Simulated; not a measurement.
`O=C[SiH2]Br` + `C=CS` → `C=CSC=O` + `[SiH3]Br`  (substitution at a C–Si bond)

Calculated with an electronic-structure code (gas phase, PBE0-D4/def2-TZVP geometries, no zero-point term in ΔE). CCSD(T)/CBS adds triple-zeta CCSD(T) − MP2 to the extrapolated MP2 energy (def2 sets, frozen cores). This one scheme is used for every species. For Br outer-core shells are correlated without core-valence functions, which leaves a few kJ/mol of doubt a bond. Scalar relativity is left out up to krypton. One conformer a species, not always the lowest.

```tsv
species	CCSD(T)/CBS(def2) energy (Eh)
`O=C[SiH2]Br`	-2977.43874
`C=CS`	-476.25541
`C=CSC=O`	-589.47447
`[SiH3]Br`	-2864.23411
```

Problem. Work out ΔE.

Solution. ΔE = (-589.47447) + (-2864.23411) − (-2977.43874) − (-476.25541) = -0.01443 Eh = -37.9 kJ/mol.

Largest T1 diagnostic among the species: 0.016.

From r2SCAN to r2SCAN0 (25 % exact exchange), in def2-TZVPP and without D4, ΔE moves by +5.0 kJ/mol. At CCSD(T), def2-SVP lies −4.9 kJ/mol from the extrapolated value and def2-TZVPP −0.8 kJ/mol.

Wall-clock times of runs on species here (5 to 9 atoms): PBE0-D4/def2-TZVPP single point (4 runs), 0.75 to 4.4 s each; PBE0-D4/def2-TZVP vibrational analysis (4 runs), 20 s to 3.2 min each. They ran on 2 to 4 threads of various Arm Neoverse and Intel Xeon processors. The hosts were shared, and the program was a development build.
